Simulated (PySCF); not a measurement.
C2H5BrF2OSi (SMILES CCO[Si](F)(F)Br), singlet, at a GFN2-xTB geometry, atoms displaced at random by about 0.03 Å a coordinate.

Here is a job for PySCF.
```python
from pyscf import gto, scf, dft

mol = gto.Mole()
mol.atom = '''
    C     2.774636    0.281277   -0.777896
    C     1.767714   -0.292969   -1.642344
    O     0.528379    0.248693   -1.526611
    Si   -0.404755    0.555738   -0.262540
    F     0.014090    1.881569    0.497331
    F    -1.803556    0.958536   -0.910670
    Br   -0.589029   -1.024856    1.145414
    H     2.588422    0.273202    0.334740
    H     3.832970   -0.006407   -1.004748
    H     2.865158    1.437702   -1.015600
    H     2.085237   -0.265395   -2.721722
    H     1.685398   -1.395664   -1.383601
'''
mol.basis = 'sto-3g'
mol.charge = 0
mol.spin = 0
mol.verbose = 3
mol.build()

mf = dft.RKS(mol)
mf.xc = 'pbe0'
mf.kernel()
g = mf.nuc_grad_method()
grad = g.kernel()
```

Problem. Estimate the dipole moment that PBE0/STO-3G, gradient (PySCF) returns for this input.

Solution. 1.74 D

Problem. Estimate the total energy that PBE0/STO-3G, gradient returns for this input.

Solution. -3180.8174 Eh

Problem. What is the computed nuclear repulsion energy (PBE0/STO-3G, gradient)?

Solution. 681.5135 Eh

Problem. Predict the HOMO-LUMO gap from PBE0/STO-3G, gradient.

Solution. 9.95 eV

Problem. Roughly what does it cost on one core?

Solution. around 14 core-seconds (rough).
